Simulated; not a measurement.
(1) Predict a relaxed structure of GaMe2(nacnacH) (C5H11GaN2), charge 0, singlet, at PBE0-D4/def2-SVP.

Answers

(1) 
Cartesian coordinates in Å:
```
C 1.924 0.105 1.580
C 0.989 1.977 -1.191
C -2.137 -0.307 0.531
C -2.021 -1.459 -0.255
C -0.850 -1.835 -0.924
Ga 0.684 0.495 0.086
N -1.187 0.571 0.768
N 0.295 -1.189 -0.909
H 1.553 -0.732 2.192
H 2.050 0.978 2.241
H 2.926 -0.166 1.210
H 0.216 1.990 -1.976
H 1.971 1.893 -1.684
H 0.968 2.955 -0.682
H -1.482 1.339 1.363
H -3.119 -0.128 0.992
H -2.897 -2.097 -0.360
H -0.902 -2.760 -1.516
H 1.019 -1.631 -1.465
```
 This is one stationary point.

The PBE0-D4/def2-SVP relaxation behind this (19 atoms in its input) needed 22 s on 4 threads of Arm Neoverse V1. The host was shared, and the program was a development build.
